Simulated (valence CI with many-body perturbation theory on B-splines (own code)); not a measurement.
**Energy levels of Rf XXII**

Computed by configuration interaction combined with many-body perturbation theory (CI+MBPT): five valence electrons over a frozen Dirac-Fock core [Xe] 4f14 5d10, a basis of 7 s, 7 p, 7 d, 7 f, 4 g, 2 h functions for each j, with the one-electron correlation potential Σ1, the two-electron term Σ2, the three-electron term Σ3, Breit, model QED; selected CI, second order for the rest, scaled by the run's own slope (own B-spline code, finite nucleus).

No measured levels were compared; by estimate terms of the open shell hold to a few per cent of their energy, and close levels can change places. Core correlation moves these levels by up to 18000 cm⁻¹, and in measured spectra 5 to 20 % of such shifts remained as error; rates that hang on mixing are uncertain with them. Among the levels kept, up to 510 cm⁻¹ of a level comes from second order outside the variational space, and about a tenth of that is noise between levels of different J, which matters for small intervals. The start configuration was taken from a lighter ion of the sequence.

Levels 1 to 45 of 52, with energies above the lowest level, (5f5/2^3 6s^2) J=9/2. "Leading %" is the weight of the configuration and term that name the level; weights of strongly mixed levels are sums over their largest components and can fall short. In the jj column 3d3/2^4 stands for four electrons in 3d with j = 3/2.

```csv
No.,Configuration,Term,J,E (cm⁻¹),Leading %,Second component,g,Leading jj
1,5f3 6s2,4I°,9/2,0.0,67,26 % 5f3 6s2 2H°,0.794,5f5/2^3 6s^2 (93 %)
2,5f3 6s2,4F°,3/2,20168,40,38 % 5f3 6s2 2D°,0.770,5f5/2^3 6s^2 (93 %)
3,5f3 6s2,4I°,11/2,30316,89,9 % 5f3 6s2 2H°,0.976,5f5/2^2 5f7/2 6s^2 (96 %)
4,5f3 6s2,4G°,5/2,33476,49,26 % 5f3 6s2 2F°,0.777,5f5/2^3 6s^2 (87 %)
5,5f3 6s2,2G°,9/2,43005,34,23 % 5f3 6s2 4I°,1.008,5f5/2^2 5f7/2 6s^2 (92 %)
6,5f3 6s2,4I°,13/2,47597,57,36 % 5f3 6s2 2K°,1.041,5f5/2^2 5f7/2 6s^2 (77 %)
7,5f3 6s2,4S°,3/2,49042,42,28 % 5f3 6s2 4F°,1.354,5f5/2^2 5f7/2 6s^2 (95 %)
8,5f3 6s2,4F°,5/2,49208,64,18 % 5f3 6s2 4G°,0.971,5f5/2^2 5f7/2 6s^2 (95 %)
9,5f3 6s2,2G°,7/2,51343,49,28 % 5f3 6s2 4F°,1.009,5f5/2^2 5f7/2 6s^2 (96 %)
10,5f3 6s2,4G°,7/2,58945,61,25 % 5f3 6s2 4F°,1.066,5f5/2^2 5f7/2 6s^2 (91 %)
11,5f3 6s2,2K°,15/2,58995,43,29 % 5f3 6s2 4I°,1.069,5f5/2^2 5f7/2 6s^2 (80 %)
12,5f3 6s2,4D°,3/2,66803,43,32 % 5f3 6s2 2D°,1.059,5f5/2^2 5f7/2 6s^2 (87 %)
13,5f3 6s2,4D°,1/2,66883,57,42 % 5f3 6s2 2P°,0.279,5f5/2^2 5f7/2 6s^2 (97 %)
14,5f3 6s2,2H°,11/2,67104,41,35 % 5f3 6s2 2I°,1.065,5f5/2^2 5f7/2 6s^2 (86 %)
15,5f3 6s2,4D°,5/2,67113,40,34 % 5f3 6s2 2D°,1.136,5f5/2^2 5f7/2 6s^2 (92 %)
16,5f3 6s2,4F°,9/2,71205,31,25 % 5f3 6s2 2H°,1.135,5f5/2^2 5f7/2 6s^2 (62 %)
17,5f3 6s2,2K°,13/2,72834,52,42 % 5f3 6s2 4I°,1.012,5f5/2 5f7/2^2 6s^2 (79 %)
18,5f3 6s2,2H°,9/2,82362,38,35 % 5f3 6s2 4G°,1.073,5f5/2 5f7/2^2 6s^2 (89 %)
19,5f3 6s2,2L°,15/2,84519,50,49 % 5f3 6s2 4I°,1.068,5f5/2 5f7/2^2 6s^2 (63 %)
20,5f3 6s2,2G°,7/2,84548,45,43 % 5f3 6s2 4F°,1.054,5f5/2 5f7/2^2 6s^2 (95 %)
21,5f3 6s2,2H°,11/2,86874,70,14 % 5f3 6s2 2I°,1.071,5f5/2 5f7/2^2 6s^2 (82 %)
22,5f3 6s2,2D°,3/2,87804,32,31 % 5f3 6s2 4S°,1.247,5f5/2 5f7/2^2 6s^2 (90 %)
23,5f3 6s2,2D°,5/2,94479,72,17 % 5f3 6s2 4F°,1.182,5f5/2 5f7/2^2 6s^2 (94 %)
24,5f3 6s2,2H°,9/2,97255,53,22 % 5f3 6s2 4G°,1.048,5f5/2 5f7/2^2 6s^2 (79 %)
25,5f3 6s2,4D°,7/2,97928,77,12 % 5f3 6s2 2F°,1.345,5f5/2 5f7/2^2 6s^2 (52 %)
26,5f3 6s2,2P°,1/2,99244,56,42 % 5f3 6s2 4D°,0.380,5f5/2 5f7/2^2 6s^2 (96 %)
27,5f3 6s2,4G°,11/2,99590,45,31 % 5f3 6s2 2I°,1.118,5f5/2 5f7/2^2 6s^2 (90 %)
28,5f3 6s2,2I°,13/2,103430,87,11 % 5f3 6s2 2K°,1.059,5f5/2 5f7/2^2 6s^2 (97 %)
29,5f3 6s2,2D°,3/2,105460,46,35 % 5f3 6s2 4D°,1.014,5f5/2 5f7/2^2 6s^2 (92 %)
30,5f3 6s2,2L°,17/2,106810,99,,1.057,5f5/2 5f7/2^2 6s^2 (99 %)
31,5f3 6s2,2F°,5/2,110640,50,31 % 5f3 6s2 4D°,1.005,5f5/2 5f7/2^2 6s^2 (95 %)
32,5f3 6s2,2K°,15/2,118010,56,22 % 5f3 6s2 2L°,1.065,5f7/2^3 6s^2 (80 %)
33,5f3 6s2,2G°,9/2,118710,65,16 % 5f3 6s2 4F°,1.127,5f7/2^3 6s^2 (62 %)
34,5f3 6s2,2G°,7/2,124730,51,38 % 5f3 6s2 2F°,1.023,5f5/2 5f7/2^2 6s^2 (48 %)
35,5f3 6s2,2F°,7/2,128700,62,25 % 5f3 6s2 2G°,1.090,5f5/2 5f7/2^2 6s^2 (80 %)
36,5f4 6s,6I,7/2,130600,66,27 % 5f4 6s 4H,0.537,5f5/2^4 6s (75 %)
37,5f3 6s2,2G°,9/2,131500,68,24 % 5f3 6s2 2H°,1.074,5f5/2 5f7/2^2 6s^2 (60 %)
38,5f3 6s2,2D°,3/2,132860,47,34 % 5f3 6s2 2P°,1.079,5f7/2^3 6s^2 (94 %)
39,5f3 6s2,2H°,11/2,133140,54,25 % 5f3 6s2 4G°,1.104,5f7/2^3 6s^2 (88 %)
40,5f3 6s2,2D°,5/2,140580,57,23 % 5f3 6s2 2F°,1.121,5f7/2^3 6s^2 (66 %)
41,5f4 6s,6I,9/2,141010,54,21 % 5f4 6s 4H,0.891,5f5/2^4 6s (62 %)
42,5f4 6s,4F,3/2,152130,36,21 % 5f4 6s 6G,0.589,5f5/2^4 6s (86 %)
43,5f2 6s2 6p,4I°,9/2,153360,56,32 % 5f2 6s2 6p 2H°,0.822,5f5/2^2 6s^2 6p1/2 (98 %)
44,5f4 6s,4F,5/2,155680,22,20 % 5f4 6s 6F,1.193,5f5/2^4 6s (81 %)
45,5f4 6s,6I,11/2,159160,76,12 % 5f4 6s 4H,1.038,5f5/2^3 5f7/2 6s (78 %)
```

Where two levels of one J and parity lie close, their mixing, g and order are uncertain.

The ionisation energy to 5f2 6s2 3H_4 of the next ion comes out as 475.7 eV. All 52 levels together are meant to be complete up to 172670 cm⁻¹.

The calculation behind this took 23 min (wall time) on one thread of Intel Xeon at 2.3 GHz. The host was shared with other jobs.
